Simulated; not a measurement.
Consider the redistribution: `BB(O)S` + `C[O][GaH][OH]` → `COB(O)S` + `[BH2][GaH][OH]`.

Computed with an electronic-structure code on PBE0-D4/def2-TZVP structures; ΔE is electronic, products minus reactants. CCSD(T)/CBS is the MP2 limit (def2-TZVPP, def2-QZVPP) plus CCSD(T) − MP2 in def2-TZVPP, frozen cores. This one scheme is used for every species. Functionals use def2-TZVPP. B3LYP here is the variant with VWN-RPA as its local correlation; programs differ in this. For Ga outer-core shells are correlated without core-valence functions, which leaves a few kJ/mol of doubt a bond. Scalar relativity is left out up to krypton. Each species was taken in one conformer, which may not be the lowest.

```csv
level,ΔE (kJ/mol),difference from CCSD(T)/CBS
r2SCAN-D4,-70.1,2.8
PBE0-D4,-73.1,-0.2
B3LYP-D4,-70.8,2.1
ωB97X-V,-71.8,1.1
ωB97M-V,-76.7,-3.8
B2PLYP,-68.7,4.2
PBE,-67.8,5.1
r2SCAN,-70.0,2.9
PBE0,-73.0,-0.1
MP2/def2-TZVPP,-68.0,4.9
SCS-MP2/def2-TZVPP,-67.6,5.3
CCSD/def2-TZVPP,-72.5,0.4
HF/def2-QZVPP,-76.1,-3.2
SCS-MP2/def2-QZVPP,-68.1,4.8
HF/CBS(def2),-75.9,-3.0
MP2/CBS(def2),-70.2,2.7
CCSD(T)/CBS,-72.9,0
```

Largest T1 diagnostic among the species: 0.015.

In def2-TZVPP, CCSD(T) changes the Hartree–Fock value by +6.5 kJ/mol (the triples alone add +1.8 kJ/mol) and MP2 changes it by +9.2 kJ/mol. From PBE to PBE0 (25 % exact exchange), in def2-TZVPP and without D4, ΔE moves by −5.2 kJ/mol.

CCSD(T)/CBS has its own doubt, a few kJ/mol and more with outer-core shells, so smaller differences from it don't rank the levels.

Wall times of runs on species here (7 to 10 atoms): PBE0-D4/def2-TZVPP single point (4 runs), 1.9 to 4.3 s each on 2 threads; PBE0-D4/def2-TZVP vibrational analysis (3 runs), 55 s to 2.4 min each on 2 threads, plus one NVIDIA H100 GPU for one of the runs. They ran on AMD EPYC 7R13 or Arm Neoverse V2. The hosts and some GPUs were shared, so the times are rough. The program was a development build.
